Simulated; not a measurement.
Computed with an electronic-structure code on PBE0-D4/def2-TZVP structures; ΔE is electronic, products minus reactants. CCSD(T)/CBS is the MP2 limit (def2-TZVPP, def2-QZVPP) plus CCSD(T) − MP2 in def2-TZVPP, frozen cores. DFT in def2-TZVPP. B3LYP here is the variant with VWN-RPA as its local correlation; programs differ in this. Each species was taken in one conformer, which may not be the lowest.

Consider the redistribution: `F[SiH]([SiH3])[CH2][AlH2]` + `N=C(F)[SiH3]` → `N=C(F)[SiH](F)[SiH3]` + `[AlH2][CH2][SiH3]`.

```
             level  ΔE (kJ/mol)  difference from CCSD(T)/CBS
            PBE-D4         15.7                          7.6
         r2SCAN-D4         13.2                          5.1
          B3LYP-D4          4.4                         -3.7
           ωB97M-V         10.1                          2.0
               PBE         13.0                          4.9
             B3LYP         -0.3                         -8.4
    MP2/def2-TZVPP          5.6                         -2.5
   CCSD/def2-TZVPP          2.4                         -5.7
CCSD(T)/def2-TZVPP          5.5                         -2.6
     HF/def2-QZVPP        -13.4                        -21.5
       CCSD(T)/CBS          8.1                            0
```

Largest T1 diagnostic among the species: 0.014.

In def2-TZVPP, CCSD(T) changes the Hartree–Fock value by +19.6 kJ/mol (the triples alone add +3.2 kJ/mol) and MP2 changes it by +19.7 kJ/mol. The D4 term adds +4.6 kJ/mol with B3LYP and +2.4 kJ/mol with PBE0; it sums over pairs of atoms, weighted by their polarisabilities, and B3LYP, whose exchange is more repulsive, gets the larger term.

CCSD(T)/CBS has its own doubt, a few kJ/mol and more with outer-core shells, so smaller differences from it don't rank the levels.

Wall-clock times of runs on species here (8 to 13 atoms): PBE-D4/def2-TZVPP single point (4 runs), 1.6 to 4.2 s each; B3LYP-D4/def2-TZVPP single point (4 runs), 2.6 to 9 s each; B97M-V/def2-TZVPP single point (3 runs), 4.6 to 7.5 s each; wB97M-V/def2-TZVPP single point (4 runs), 6 to 21 s each; PBE0-D4/def2-TZVP relaxation (4 runs), 10 to 50 s each; CCSD(T)/def2-TZVPP single point (4 runs), 18 s to 5.5 min each. They ran on 2 to 4 threads of various Arm Neoverse and Intel Xeon processors. The hosts were shared with other jobs. The program was a development build.
